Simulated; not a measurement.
What each rung costs, and what it gives

Saddle point of CH5BCl2O, singlet (BHCl₂O ([OH][B]([Cl])[Cl]) + CH₄ → CH₃BCl₂ ([CH3][B]([Cl])[Cl]) + H₂O (still joined by a long B–O bond); bonds formed: B1–C6, O2–H5; bonds broken: H5–C6; bonds weakened to dative contacts: B1–O2), PBE0-D4/def2-TZVP structure:

B1  (-0.512, 0.162, -0.532)
O2  (0.709, 0.894, -1.093)
Cl3  (-0.838, -1.343, -1.496)
Cl4  (-1.907, 1.258, -0.268)
H5  (0.820, 0.284, 0.005)
C6  (0.159, -0.299, 1.047)
H7  (1.048, 0.421, -1.862)
H8  (1.008, -0.988, 1.137)
H9  (-0.718, -0.899, 1.287)
H10  (0.230, 0.510, 1.775)
(Å)

Barriers are electronic and count from the start structure reached by relaxing down the imaginary mode.

Basis: as named in each row; cores frozen in the correlated methods. B3LYP uses VWN-RPA correlation. Extrapolation: Hartree–Fock as exp(−7.88 √X), correlation as X^−2.97.

Times are rough, for one single point on 4 threads of a shared host (Intel Xeon).

The estimate by CCSD(T) at an estimated basis limit (MP2 extrapolated from triple and quadruple zeta, plus CCSD(T) − MP2 in triple zeta) is 57.69 kcal/mol.

```tsv
method	basis	time (s)	barrier (kcal/mol)	method less estimate
HF	STO-3G	under 1	87.34	29.66
PBE-D4	STO-3G	1	57.72	0.03
SPW92	def2-SVP	2	36.55	-21.14
B3LYP-D4	6-31G	2	57.82	0.13
PBE-D4	def2-SVP	2	47.97	-9.72
PBE0-D4	def2-SVP	3	51.14	-6.54
SPW92	def2-TZVPP	4	39.18	-18.51
BLYP-D4	def2-TZVPP	4	58.22	0.53
PBE-D4	def2-TZVPP	6	50.25	-7.44
BHLYP-D4	def2-TZVPP	7	64.00	6.31
B3LYP-D4	def2-TZVPP	8	59.91	2.22
r2SCAN-D4	def2-TZVPP	8	53.86	-3.83
PBE0-D4	def2-TZVPP	9	53.04	-4.64
wB97M-V	def2-SVP	9	53.58	-4.11
CAM-B3LYP-D4	def2-TZVPP	9	59.32	1.64
r2SCAN0-D4	def2-TZVPP	10	55.46	-2.23
RPA on PBE	def2-TZVPP	11	59.12	1.44
CCSD(T)	def2-SVP	12	61.56	3.87
B2PLYP	def2-TZVPP	13	60.39	2.71
PBE-QIDH	def2-TZVPP	13	55.12	-2.57
B97M-V	def2-TZVPP	15	59.26	1.57
wB97X-V	def2-TZVPP	15	56.85	-0.84
wB97M-V	def2-TZVPP	15	56.41	-1.28
MP2	def2-QZVPP	56	55.07	-2.62
CCSD(T)	def2-TZVPP	190	58.58	0.89
```

All methods are single points on the PBE0-D4 structures.

T1 diagnostic: at most 0.011.

Labels in which every atom is bracketed show which atoms are joined, not bond orders.
